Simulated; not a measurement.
Candidate structures and what became of them. SiH5. Multiplicity 2 throughout.

The numbers are results of frozen-core CCSD(T)/def2-TZVP, unrestricted as run, not measurements.

```
                  start                               first stationary point                                                                                               final structure  point group  ΔE (kcal/mol)
-  --------------------  ---------------------------------------------------  ------------------------------------------------------------------------------------------------------------  -----------  -------------
A  trigonal bipyramidal       first-order saddle (D3h; trigonal bipyramidal)                                                  separated H4Si + H (closest contact H···H 3.9 Å), [H].[SiH4]          C3v            0.0
B      square pyramidal  saddle of order 3 (C4v; distorted square pyramidal)                                                  separated H4Si + H (closest contact H···H 3.9 Å), [H].[SiH4]          C3v            0.0
C     pentagonal planar           saddle of order 5 (D5h; pentagonal planar)  separated H4Si + H (closest contact H···H 4.1 Å), [H].[SiH4]; against B: another conformation or arrangement          C2v            0.0
```

A symmetric start tends to keep its symmetry and may stop on a saddle point; such points were followed down their imaginary modes. ΔE is the electronic energy of the final structure above the lowest one found. Bonds are judged by distance (1.2 times the sum of covalent radii, 1.32 for bridging hydrogen, 1.5 where pieces are held stiffly; atoms across a flat four-ring of two O, N, S or halogen bridges, and doubly bridged s-block atoms, are not joined). A few starts can't show that the lowest structure is among them.
Which piece holds the spin is not read from the run. Distances between the pieces and their soft modes are only loosely converged.
